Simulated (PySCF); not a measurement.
A PySCF script (with the pyscf-properties extension) for the NMR shieldings of SMILES C[C@@H](F)C[SiH]1O[SiH2]O[SiH2]O1, C3H11FO3Si3, on a GFN2-xTB geometry:

```python
import basis_set_exchange as bse
import numpy as np
from pyscf import gto, dft
from pyscf.prop import nmr

atoms = """
C     3.530624    0.508334    0.100318
C     2.160486    0.407631   -0.553573
F     2.328710   -0.123289   -1.826520
C     1.183942   -0.468770    0.211725
Si   -0.470673   -0.573334   -0.700494
O    -1.126501    0.917377   -0.707201
Si   -2.642833    1.397579   -0.362190
O    -3.454556    0.142278    0.271834
Si   -2.998641   -1.387652    0.579450
O    -1.454214   -1.582730    0.116302
H     3.945408   -0.485789    0.250818
H     3.445352    1.008532    1.060381
H     4.206309    1.074575   -0.536600
H     1.730108    1.403346   -0.714593
H     1.071120   -0.059907    1.215827
H     1.614837   -1.464271    0.312209
H    -0.431003   -1.037425   -2.079035
H    -2.516116    2.403602    0.679909
H    -3.295160    1.736333   -1.615888
H    -3.011932   -1.558078    2.022965
H    -3.824188   -2.241398   -0.257873
"""
names = dict.fromkeys(["C", "F", "Si", "O", "H"], "pcSseg-1")
basis = {el: gto.basis.parse(bse.get_basis(n, elements=[el], fmt="nwchem")) for el, n in names.items()}
mol = gto.M(atom=atoms, basis=basis, charge=0, verbose=0)
mf = dft.RKS(mol, xc="PBE0")
mf.grids.level = 2
mf.grids.alignment = dft.numint.BLKSIZE   # the property module wants whole blocks of grid points
mf.conv_tol = 1e-9
mf.kernel()

calc = nmr.RKS(mf)   # GIAO
C = mf.mo_coeff
Co = C[:, mf.mo_occ > 0]
resp = mf.gen_response(singlet=True, hermi=2)
def vind(x):   # induced exchange potential for any number of trial vectors
    d = np.einsum("pi,xij,qj->xpq", C, 2 * x.reshape(-1, C.shape[1], Co.shape[1]), Co, optimize=True)
    return np.einsum("xpq,pi,qj->xij", resp(d - d.transpose(0, 2, 1)), C, Co, optimize=True).ravel()
mo1, _ = nmr.rhf.solve_mo1(calc, with_cphf=vind)
sigma = calc.kernel(mo1)
for i, s in enumerate(sigma):   # ppm
    print("%2d %-2s %9.2f" % (i, mol.atom_pure_symbol(i), np.trace(s) / 3))
```

Question: Give the expected output.

Answer: 
```
 0 C     159.43
 1 C      97.14
 2 F     370.06
 3 C     155.61
 4 Si    376.70
 5 O     243.77
 6 Si    387.76
 7 O     249.13
 8 Si    387.98
 9 O     242.66
10 H      30.30
11 H      30.69
12 H      29.86
13 H      26.59
14 H      30.85
15 H      30.55
16 H      26.32
17 H      26.53
18 H      26.45
19 H      26.54
20 H      26.49
```

These numbers come from an equivalent density-fitted implementation of the same equations, which agrees with the script to about 0.01 ppm for H and up to a few tenths of a ppm for heavy atoms, so last digits may differ.

Question: Turn these shieldings into chemical shifts. References, each an isolated molecule treated in the same way: TMS for ¹³C (σ = 186.93 ppm) and ²⁹Si (σ = 349.16 ppm) and ¹H (σ = 31.72 ppm); ¹⁹F (σ = 170.95 ppm) against CFCl3; H2O for ¹⁷O (σ = 336.08 ppm).

Answer: Averaging equivalent atoms: C 1: 89.8; C 3: 31.3; C 0: 27.5; F 2: -199.1; Si 4: -27.5; Si 6: -38.6; Si 8: -38.8; O 9: 93.4; O 5: 92.3; O 7: 86.9; H 16: 5.39; H 18: 5.27; H 20: 5.23; H 17: 5.19; H 19: 5.18; H 13: 5.13; H 10/11/12: 1.43; H 15: 1.16; H 14: 0.86 ppm. Unscaled 19F shifts against computed CFCl3 carry errors that often reach 10 to 50 ppm. Experimental scales use liquid or dissolved standards, which lie at an offset from isolated H2O (liquid H2O: subtract about 36 ppm).

Size and cost of the density-fitted run: 246 basis functions, 64 s wall time on 1 thread of an Arm Neoverse V1, shared host.
